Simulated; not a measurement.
Steps of a relaxation of C$_{2}$H$_{7}$BSe, SMILES `CCB[SeH]` with RKS PBE0-D4/def2-TZVP.

```sh
$ dft run in.yaml --threads 4 --pin off --events-out ev --progress --plain --max-ram 10444MiB
```

```yaml
crystal:
  periodic: [false, false, false]
  atoms:
    - {symbol: C, position_ang: [-0.505148, 1.421309, 0.149952]}
    - {symbol: C, position_ang: [-0.217041, -0.056074, 0.472678]}
    - {symbol: B, position_ang: [0.962486, -0.688024, -0.350499]}
    - {symbol: Se, position_ang: [0.980243, -2.447841, -1.127312]}
    - {symbol: H, position_ang: [-0.866670, 1.547495, -0.891292]}
    - {symbol: H, position_ang: [-1.278457, 1.849346, 0.820414]}
    - {symbol: H, position_ang: [0.409283, 2.040663, 0.253552]}
    - {symbol: H, position_ang: [-1.146427, -0.662810, 0.417383]}
    - {symbol: H, position_ang: [0.118109, -0.128236, 1.537696]}
    - {symbol: H, position_ang: [2.008034, -0.087433, -0.533970]}
    - {symbol: H, position_ang: [-0.398912, -2.845495, -0.728002]}
basis:
  gaussian: {orbitals: def2-TZVP}
hamiltonian: {xc: pbe0, dispersion: d4}
relax: {f_tol: 0.005, max_steps: 150}
```

Positions (Å) and forces (eV/Å) along the path, 5 of 5 steps:

```xyz
11
step=1 energy=-68204.4706 eV
C    -0.505    1.421    0.150   -0.020    0.299   -0.104
C    -0.217   -0.056    0.473   -0.126   -0.165    0.270
B     0.962   -0.688   -0.350    0.206    0.232   -0.012
Se    0.980   -2.448   -1.127   -0.374    0.079    0.193
H    -0.867    1.547   -0.891    0.174   -0.098    0.498
H    -1.278    1.849    0.820    0.378   -0.255   -0.307
H     0.409    2.041    0.254   -0.431   -0.319   -0.039
H    -1.146   -0.663    0.417    0.436    0.314    0.003
H     0.118   -0.128    1.538   -0.157    0.041   -0.479
H     2.008   -0.087   -0.534   -0.432   -0.223    0.077
H    -0.399   -2.845   -0.728    0.346    0.096   -0.101
11
step=2 energy=-68204.5058 eV
C    -0.498    1.413    0.148   -0.017    0.105   -0.021
C    -0.216   -0.056    0.474   -0.024   -0.064    0.089
B     0.958   -0.677   -0.350    0.049    0.052    0.014
Se    0.970   -2.433   -1.118   -0.046    0.025    0.020
H    -0.855    1.531   -0.883    0.052   -0.024    0.146
H    -1.265    1.831    0.812    0.106   -0.059   -0.093
H     0.407    2.023    0.253   -0.128   -0.090   -0.012
H    -1.137   -0.653    0.410    0.134    0.089    0.003
H     0.111   -0.129    1.529   -0.053    0.014   -0.157
H     1.986   -0.078   -0.534   -0.128   -0.070    0.019
H    -0.394   -2.829   -0.721    0.055    0.022   -0.006
11
step=3 energy=-68204.5086 eV
C    -0.497    1.411    0.149    0.005   -0.001   -0.006
C    -0.216   -0.057    0.473    0.006   -0.014    0.007
B     0.956   -0.678   -0.348    0.003    0.019   -0.020
Se    0.969   -2.429   -1.120   -0.015    0.005    0.009
H    -0.850    1.528   -0.878   -0.001    0.001   -0.009
H    -1.261    1.827    0.808   -0.005   -0.002    0.005
H     0.405    2.018    0.255    0.008    0.004    0.002
H    -1.133   -0.649    0.408   -0.010   -0.005   -0.002
H     0.107   -0.129    1.524    0.000    0.000    0.010
H     1.974   -0.078   -0.536    0.009    0.007    0.007
H    -0.390   -2.821   -0.715   -0.001   -0.014   -0.001
11
step=4 energy=-68204.5087 eV
C    -0.496    1.411    0.149   -0.002    0.002    0.002
C    -0.215   -0.057    0.473    0.002    0.000   -0.002
B     0.955   -0.675   -0.351   -0.004   -0.013    0.015
Se    0.967   -2.428   -1.119    0.009   -0.002   -0.009
H    -0.848    1.528   -0.879   -0.001    0.001   -0.005
H    -1.262    1.826    0.808   -0.004    0.003    0.002
H     0.405    2.018    0.257    0.005    0.003    0.002
H    -1.133   -0.649    0.406   -0.004   -0.002   -0.002
H     0.108   -0.130    1.524    0.001    0.001    0.003
H     1.976   -0.076   -0.535    0.000    0.001   -0.009
H    -0.390   -2.826   -0.712   -0.001    0.005    0.003
11
step=5 energy=-68204.5087 eV
C    -0.495    1.412    0.150   -0.003   -0.002   -0.001
C    -0.217   -0.057    0.472    0.003    0.002    0.002
B     0.954   -0.675   -0.352   -0.002    0.000    0.001
Se    0.968   -2.429   -1.119    0.000    0.000    0.001
H    -0.841    1.532   -0.879    0.001    0.001    0.000
H    -1.264    1.827    0.806    0.001   -0.002   -0.001
H     0.406    2.018    0.264    0.001   -0.001    0.000
H    -1.135   -0.648    0.404   -0.003    0.001   -0.002
H     0.105   -0.133    1.523    0.001    0.000    0.001
H     1.971   -0.074   -0.544    0.001    0.001   -0.002
H    -0.387   -2.829   -0.705    0.001    0.000    0.000
```

Run time 18 s (4 threads of an Arm Neoverse V1 on a shared host); peak host memory 0.45 GiB.
